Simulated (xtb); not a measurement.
Input for xtb:
```
$ xtb mol.xyz --gfn 2 --chrg 1 --opt vtight --json

# file mol.xyz
3

Sb     0.03992779     0.81713088     0.01745754
H     -1.16302377    -0.32939436    -0.01512345
H      1.17508471    -0.36706510    -0.05807444
```

**Question.** What is the computed HOMO-LUMO gap (GFN2-xTB (xtb))?

**Answer.** 2.08 eV

**Question.** What total energy at the end of the optimisation does GFN2-xTB give?

**Answer.** -2.7372 Eh
